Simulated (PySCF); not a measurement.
tungsten atom (W), quintet (typed; the unrestricted solution is spin-contaminated) (core potentials on W).

The PySCF input:
```python
from pyscf import gto, scf, dft

mol = gto.Mole()
mol.atom = '''
    W     0.000000    0.000000    0.000000
'''
mol.basis = 'def2-svpd'
mol.ecp = {'W': 'def2-svpd'}
mol.charge = 0
mol.spin = 4
mol.verbose = 3
mol.build()

mf = dft.UKS(mol)
mf.xc = 'camb3lyp'
mf.grids.atom_grid = (99, 590)
mf.grids.prune = None
mf.kernel()
```

Problem. What does this run give for the dipole moment, total energy, HOMO energy, number of basis functions, <S^2>?

Solution. 
| Item | Value |
|---|---|
| dipole moment | 0.00 D |
| total energy | -66.8194 Eh |
| HOMO energy | -5.86 eV |
| number of basis functions | 35 |
| <S^2> | 7.000 |

These values belong to the state on which the SCF converged, which isn't shown to be the lowest.
